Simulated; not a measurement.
H, configuration 2s1 (not the ground configuration).

Method: scalar-relativistic Kohn-Sham, PW91, spin-unpolarised, spherical densities, finite nucleus; Gaussian nuclear charge, rms radius 0.8783 fm; without spin polarisation the odd electron is poorly described; computed with a radial shooting solver on a logarithmic mesh with Libxc functionals.

Energy parts (eV):
total: -3.443
kinetic: 3.304
electron-nucleus: -6.710
Hartree: 2.081
exchange-correlation: -2.118

Orbitals (lengths in bohr, moments of r in powers of bohr; r(max) is where P^2 peaks; r(90%) holds 90 % of the orbital's charge):
2s: occ. 1; eigenvalue (eV) -1.9893; r(90%) 8.91; r(max) 5.194; <r> 5.900; <r^4> 2666

The highest occupied level is 2s at -1.989 eV. The electron density at the nucleus is 0.03996 e/bohr^3 (large components only).

Timing: the run behind this took 0.16 s of wall time on one thread (processor not recorded).
